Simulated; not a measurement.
Values are calculated unless marked as measured or tabulated.
Ionisation of neutral actinium, [Rn] 6d1 7s2, to Ac+, [Rn] 7s2, under several functionals. Non-relativistic Kohn-Sham, spin-polarised, spherical densities, point nucleus; open shells are filled with parallel spins first (spin-orbit coupling, left out, can overturn this in heavy ions); a radial shooting solver on a logarithmic mesh with Libxc functionals.

| functional | E(Ac) (hartree) | Exc (hartree) | IE (eV) | -e(HOMO) (eV) | <r> HOMO (bohr) | IE error (eV) |
|---|---|---|---|---|---|---|
| Wu-Cohen GGA | -23725.0673 | -411.3206 | 6.880 | 3.192 | 4.901 | +1.500 |
| BP86 | -23728.4269 | -414.7030 | 6.978 | 3.306 | 4.908 | +1.598 |
| TPSS | -23725.6408 | -411.8775 | 6.837 | 3.145 | 4.972 | +1.457 |
| exchange-only B88 | -23722.2439 | -408.4634 | 6.054 | 2.528 | 5.133 | +0.673 |
| exchange-only r2SCAN | -23721.1759 | -407.3995 | 5.973 | 2.545 | 5.410 | +0.593 |
| LDA (Slater exchange, Perdew-Zunger correlation) | -23716.4758 | -402.6666 | 6.968 | 3.333 | 4.869 | +1.588 |
| PBEsol | -23721.0982 | -407.3177 | 6.884 | 3.201 | 4.915 | +1.504 |

NIST Atomic Spectra Database: 5.380 eV (measured). Closest: exchange-only r2SCAN. The Delta-SCF values span 1.01 eV, the total energies 11.95 hartree. The highest occupied level is 7s. Relativity is left out here, which matters for elements this heavy. Open shells are spherical and high-spin; term and fine-structure splittings are not resolved.

Cost: 14 timed runs behind this took 0.13 to 0.15 s of wall time each (median 0.14 s), on one thread (processor not recorded).
